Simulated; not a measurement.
Q: Name a neutral molecule of C, S, Si and H with HOMO energy (PBE/def2-TZVPP) between -5.30 and -5.00 eV and HOMO energy (PBE0/def2-TZVPP) between -6.40 and -6.10 eV (PBE0-D4/def2-TZVP geometry).

A: `CC[SiH2]C=S` (-5.17 eV, -6.37 eV); `CC([SiH3])=S` (-5.21 eV, -6.39 eV); `CSC[SiH3]` (-5.17 eV, -6.39 eV); `C[SiH]1C=CS1` (-5.29 eV, -6.36 eV); `C=CSC[SiH3]` (-5.12 eV, -6.17 eV); `C=C([SiH3])SC` (-5.19 eV, -6.26 eV). Other molecules can fit too; these were computed, each in one conformer that needn't be the lowest.

Wall times of runs on species here: PBE0-D4/def2-TZVP vibrational analysis (4 runs), 2.2 to 4.1 min each. They ran on 2 to 4 threads of various Arm Neoverse and Intel Xeon processors. Shared hosts; development build.
